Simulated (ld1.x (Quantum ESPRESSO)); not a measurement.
**Pseudopotential generation for neptunium: TM, LDA (PZ), scalar-relativistic.**

The input file (ld1.x (Quantum ESPRESSO) 7.5):

```
&input
   title='Np', zed=93., rel=1, dft='PZ', iswitch=3,
   config='[Rn] 5f4 6d2 7s1 7p0',
   nld=4, rlderiv=4.55, eminld=-6.0, emaxld=5.0, deld=0.02
 /
 &inputp
   pseudotype=2, tm=.true., lloc=2,
   nlcc=.true., new_core_ps=.true.,
   file_pseudopw='Np.UPF', file_wfcaegen='ae.wfc', file_wfcncgen='nc.wfc', file_beta='beta', file_chi='chi'
 /
4
6S  1  0   2.00   0.00  2.30  2.30  0.0
6P  2  1   6.00   0.00  2.35  2.35  0.0
5F  4  3   4.00   0.00  1.65  1.65  0.0
6D  3  2   2.00   0.00  4.20  4.20  0.0
 &test
   configts(1)='5f4 6s2 6p6 6d2 7s1 7p0'
 /
```

Command:

```bash
ld1.x < Np.in > Np.out
```

Output (shortened: banner, matrices, multipoles, cross overlaps and the repeated all-electron block are left out):

```
[... start of the log left out ...]
     Computing logarithmic derivative in   4.53203
     Computing the partial wave expansion
     R is outside the sphere for l=    0 j= 0.00
     R is outside the sphere for l=    1 j= 0.00
       no projector for channel:   2
     R is outside the sphere for l=    3 j= 0.00

     ---------------------- Testing the pseudopotential ----------------------

     Np
     scalar relativistic calculation

     atomic number is 93.00   valence charge is 15.00
     dft =PZ   lsd =0 sic =0 latt =0  beta=0.20 tr2=1.0E-14
     mesh =1293 r(mesh) = 101.23054 xmin = -7.00 dx = 0.01250

     n l     nl             e AE (Ry)        e PS (Ry)    De AE-PS (Ry)
     4 3     5F   1( 4.00)       -0.26626       -0.07988       -0.18638  !
     1 0     6S   1( 2.00)       -3.62672       -3.62381       -0.00291
     2 1     6P   1( 6.00)       -1.71621       -0.97665       -0.73957  !
     3 2     6D   1( 2.00)       -0.14576       -0.13667       -0.00909  !
     2 0     7S   1( 1.00)       -0.30813       -0.12017       -0.18796  !
     3 1     7P   1( 0.00)       -0.08217       -0.08217        0.00000

     eps = 4.1E-04  iter =201

     Etot =  -57505.960068 Ry,  -28752.980034 Ha, -782408.445435 eV
     Etotps =   -98.634518 Ry,     -49.317259 Ha,   -1341.990977 eV

     Ekin =       5.967069 Ry,       2.983534 Ha,      81.186110 eV
     Encl =     -20.421218 Ry,     -10.210609 Ha,    -277.844821 eV
     Ehrt =       1.037285 Ry,       0.518643 Ha,      14.112986 eV
     Ecxc =     -85.217654 Ry,     -42.608827 Ha,   -1159.445252 eV
     (Ecc =     -83.870995 Ry,     -41.935498 Ha,   -1141.123025 eV)

     ---------------------- End of pseudopotential test ----------------------
```

The run took about 3.2 s on one core of a shared server CPU.
